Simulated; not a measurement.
Reaction (atomization): `N=C[Te][SiH3]` → C• + 5 H• + N• + Si• + Te•

Isolated molecules relaxed with PBE0-D4/def2-TZVP; ΔE leaves out vibrations. CCSD(T)/CBS adds triple-zeta CCSD(T) − MP2 to the extrapolated MP2 energy (def2 sets, frozen cores). This one scheme is used for every species, atoms too. DFT in def2-TZVPP. No spin–orbit coupling; open shells (•) take unrestricted orbitals. Spin–orbit coupling would lower the free atoms: a little for C, Si; strongly for Te. def2 core potentials past Kr. For Te outer-core shells are correlated without core-valence functions, so the limit isn't a true one: a few kJ/mol of doubt a bond, and 10 to 20 or more in all where bonds break to atoms. Each species was taken in one conformer, which may not be the lowest.

CCSD(T)/CBS gives +2892.3 kJ/mol.

Q: Another level gave +2873.3 kJ/mol. Which?
A. CCSD(T)/def2-TZVPP
B. SCS-MP2/def2-TZVPP
C. ωB97X-V/def2-TZVPP
D. ωB97M-V/def2-TZVPP

A: D. ωB97M-V 2873.3, SCS-MP2/def2-TZVPP 2821.5, ωB97X-V 2892.8, CCSD(T)/def2-TZVPP 2788.8 kJ/mol.

Largest T1 diagnostic among the species: 0.014.

In def2-TZVPP, CCSD(T) changes the Hartree–Fock value by +845.7 kJ/mol (the triples alone add +60.1 kJ/mol) and MP2 changes it by +870.8 kJ/mol; breaking electron pairs costs correlation energy, which Hartree–Fock lacks. The D4 term adds +37.5 kJ/mol with B3LYP and +19.5 kJ/mol with PBE0; it sums over pairs of atoms, weighted by their polarisabilities, and B3LYP, whose exchange is more repulsive, gets the larger term.

B3LYP here is the variant with VWN-RPA as its local correlation; programs differ in this.

For atomizations the MP2-based limit and the directly extrapolated one differ by several kJ/mol either way, and by 10 to 25 for some Ge, Se and Sn compounds, so smaller differences from it don't rank the levels.

Wall times of runs on species here (9 atoms): PBE0-D4/def2-TZVPP single point, 2 s; wB97X-V/def2-TZVPP single point, 5 s; wB97M-V/def2-TZVPP single point, 7.5 s; PBE0-D4/def2-TZVP relaxation, 52 s; CCSD(T)/def2-TZVPP single point, 88 s. They ran on 4 threads of Arm Neoverse V2. The hosts were shared, and the program was a development build.
